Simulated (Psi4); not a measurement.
P (SMILES [P+]), charge +1, triplet.

Input for Psi4:
```
memory 2 GB

molecule {
1 3
  P     0.00000000    0.00000000    0.00000000
}

set basis cc-pvdz
set reference uhf
set freeze_core true

energy('ccsd(t)')
print_variables()
```

Task: What does this run give for the number of basis functions, SCF-reference <S^2>?

Result: 
The number of basis functions is 18 and the SCF-reference <S^2> comes out as 2.010.

The <S^2> belongs to the state on which the SCF converged, which isn't shown to be the lowest.
